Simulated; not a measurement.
Species: CH₃BF₂O, charge 0, singlet. CH3BF2O (difluoro(methoxy)borane, SMILES COB(F)F).
B3LYP-D3(BJ)/def2-TZVP minimum from the program:
```xyz
8

B     -0.0623     0.0359     0.5277
F     -0.4980    -0.4455     1.6836
F      0.5645     1.2133     0.5441
O     -0.2650    -0.6674    -0.5940
C      0.1690    -0.2274    -1.8818
H      0.8479    -0.9757    -2.2889
H     -0.7039    -0.1463    -2.5285
H      0.6754     0.7360    -1.8270
```

Atomisation energy term by term, kcal/mol (programs: the program). UHF or UKS for unpaired electrons; spin-orbit terms are left out. Cores are frozen in correlated methods. Rows without X2C or -DK are non-relativistic. CBS(X,Y): correlation extrapolated as X^-3, Hartree-Fock from the larger set. A bracket is a step between two methods taken in the basis named. 'core' is core correlation in cc-pwCVTZ, 'X2C' scalar relativity in cc-pVTZ-DK, both at CCSD(T). For partners of very few electrons the exact lower level stands in for a higher one.

| term | basis | kcal/mol |
|---|---|---|
| Hartree-Fock | cc-pVQZ | 631.51 |
| CCSD correlation | CBS(cc-pVTZ,cc-pVQZ) | 194.17 |
| (T) | CBS(cc-pVTZ,cc-pVQZ) | 13.85 |
| CCSDT(Q) - CCSD(T) | cc-pVDZ | 0.72 |
| core correlation | cc-pwCVTZ | 3.08 |
| scalar relativity | X2C, cc-pVTZ-DK | -0.98 |
| sum: De |  | 842.4 |
